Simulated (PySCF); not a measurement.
Isomers C$_{7}$H$_{5}$NO$_{2}$:

A. SMILES N1=CC2=C(C=CC(O)=C2)O1
B. SMILES c1coc(-c2cocn2)c1
C. `C=NC1=CC(=O)C(=O)C=C1`

Spectrum 1. 1H NMR (300 MHz, computed): δ 8.06 (m, 1H), 7.72 (m, 1H), 7.55 (m, 1H), 7.44 (m, 1H), 6.82 (m, 1H). 13C{1H} NMR (computed): δ 155.3 (CH), 154.2 (C), 146.9 (CH), 141.4 (C), 138.2 (CH), 118.6 (CH), 116.8 (CH).

Spectrum 2. 1H NMR (300 MHz, computed): δ 7.70 (d, 1H), 7.38 (d, 1H), 6.95 (d, 1H), 6.27 (d, 1H), 5.33 (s, 1H). 13C{1H} NMR (computed): δ 185.5 (C), 183.8 (C), 161.7 (C), 152.9 (CH2), 142.5 (CH), 136.1 (CH), 110.7 (CH).

Spectrum 3. 1H NMR (300 MHz, computed): δ 8.56 (m, 1H), 7.87 (d, 1H), 7.45 (d, 1H), 7.03 (s, 1H), 4.39 (br s, 1H). 13C{1H} NMR (computed): δ 165.5 (C), 159.9 (C), 148.6 (CH), 129.9 (C), 122.1 (CH), 116.2 (CH), 106.7 (CH).

All values are calculated (PySCF): GFN2-xTB geometry, PBE0/pcSseg-1 with gauge-including orbitals. Relativity neglected, single conformer, isolated molecule, rapidly exchanging positions averaged.

References, each an isolated molecule treated in the same way: TMS for 1H (σref 31.72) and 13C (σref 186.93). Where no couplings were computed, multiplicities follow the n + 1 count of equivalent neighbours, and m marks all less simple cases (inequivalent or close neighbours, rings, F or P nearby). Shifts are as computed. Against solution values, carbons near 30 ppm lie about +3 ppm off and those near 130 ppm about +5 ppm. Of 1211 compounds with measured shifts, 218 miss one by over three times the rms of a fit or turn the order of signals round; such compounds aren't used in these exercises. OH and NH positions are gas-phase values without hydrogen bonding to other molecules.

Which spectrum belongs to which compound?

Results:

1–B, 2–C, 3–A.

- Spectrum 1 (B): 7 13C signals; δH 8.06 is the hydrogen on an aromatic CH next to the ring oxygen; δH 7.72 is the hydrogen on an aromatic CH between two ring heteroatoms.
- Spectrum 2 (C): 7 13C signals; δC 185.5 is a ketone carbonyl carbon; δC 183.8 is a ketone carbonyl carbon.
- Spectrum 3 (A): 7 13C signals; δC 159.9 is an aromatic carbon bearing oxygen; δC 148.6 is an aromatic CH next to a ring nitrogen.

Time and hardware: 3 timed runs behind this (PBE0/pcSseg-1 NMR shielding; inputs of 15 atoms) took 26 to 30 s of wall time each, on one thread of AMD EPYC 7B13 (where recorded). Some hosts were shared with other jobs, which can slow a run.
